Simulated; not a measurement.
All-electron atom: Cm20+ in [Xe] 4f14 5d8.

Calculated with a radial shooting solver on a logarithmic mesh with Libxc functionals: scalar-relativistic Kohn-Sham, PBEsol, spin-polarised, spherical densities, finite nucleus; open shells are filled with parallel spins first (spin-orbit coupling, left out, can overturn this in heavy ions); Fermi nuclear charge, rms radius 5.8153 fm.

Energy parts (Ry):
part                        energy
total                  -62122.1195
kinetic                 74374.5582
electron-nucleus      -156002.4407
Hartree                 20476.8331
exchange-correlation     -971.0701

Orbitals (lengths in bohr, moments of r in powers of bohr):
orbital,occ.,eigenvalue (Ry),<1/r>
1s up,1,-9488.436,132.5
1s down,1,-9488.435,132.5
2s up,1,-1829.883,31.28
2s down,1,-1829.842,31.28
2p up,3,-1503.600,25.51
2p down,3,-1503.564,25.51
3s up,1,-492.1782,11.49
3s down,1,-492.1582,11.49
3p up,3,-402.4680,9.881
3p down,3,-402.4465,9.881
3d up,5,-329.4688,9.120
3d down,5,-329.4366,9.120
4s up,1,-151.6202,5.041
4s down,1,-151.5821,5.040
4p up,3,-122.2662,4.389
4p down,3,-122.2301,4.389
4d up,5,-94.46017,3.969
4d down,5,-94.41767,3.969
4f up,7,-65.70985,3.638
4f down,7,-65.66516,3.639
5s up,1,-57.40364,2.362
5s down,1,-57.23741,2.366
5p up,3,-47.68326,2.062
5p down,3,-47.49528,2.065
5d up,5,-37.70069,1.805
5d down,3,-37.50644,1.805

The highest occupied level is 5d down at -510.30 eV. Spin moment in Bohr magnetons: 2. The electron density at the nucleus is 9.634e+06 e/bohr^3 (large components only). The density falls to 0.001 e/bohr^3 at r = 1.75 bohr. For comparison, the ionisation energy in NIST's Atomic Spectra Database is 518 eV (theoretical). In exact Kohn-Sham theory the highest level is minus the ionisation energy, but local and semilocal functionals leave it too shallow, through self-interaction and a potential that decays too fast; potentials with the right tail come closer. Summed over all electrons, <r^2> = 12.99 bohr^2, which gives a Langevin (diamagnetic) susceptibility term of -10.3 x 10^-6 cm^3/mol.

Timing: the calculation behind this took 0.29 s (wall time) on one thread (processor not recorded).
